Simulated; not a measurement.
Results of a calculation; reference values are marked as such.
All-electron atom: Ra4+ in [Hg] 6p4. Level of theory: scalar-relativistic Kohn-Sham, B86b exchange with PBE correlation, spin-polarised, spherical densities, finite nucleus; open shells are filled with parallel spins first (spin-orbit coupling, left out, can overturn this in heavy ions); Fermi nuclear charge, rms radius 5.7211 fm (a radial shooting solver on a logarithmic mesh with Libxc functionals).

Normalised radial functions P(r) = r R(r), r in bohr:

```
   r/bohr * 5d up, o 6s up, + 6s down (the largest magnitude, 1.08, reaches the edge; | marks zero, & curves that meet)
 0.001376                             * &
 0.002154                             * &
 0.003344                             *  &
 0.005192                             *  &
 0.008062                             *  &
  0.01262                             *&
  0.01959                            &|*
  0.03042                         &   |  *
  0.04723                         &   |     *
  0.07393                             |&        *
   0.1148                             |     &  *
   0.1782                          * &|
   0.2768             *      &        |
   0.4332                         *   |    &
   0.6726                             |          o+          *
    1.044                +o           |                          *
    1.622      &                      |          *
    2.538                   &         | *
    3.941                            &*
    6.119                             &
```

5d up: eigenvalue -106.45 eV, 2 radial nodes at r = 0.166, 0.461 bohr, <r> = 0.992 bohr, 90 % of the charge inside 1.45 bohr. 6s up: eigenvalue -70.733 eV, 5 radial nodes at r = 0.0166, 0.0678, 0.174, 0.387, 0.856 bohr, <r> = 1.63 bohr, 90 % of the charge inside 2.29 bohr. 6s down: eigenvalue -69.181 eV, 5 radial nodes at r = 0.0166, 0.0678, 0.174, 0.386, 0.855 bohr, <r> = 1.62 bohr, 90 % of the charge inside 2.29 bohr.

The run behind this took 0.41 s of wall time on one thread of Arm Neoverse N1. The host was shared, so the time is rough.
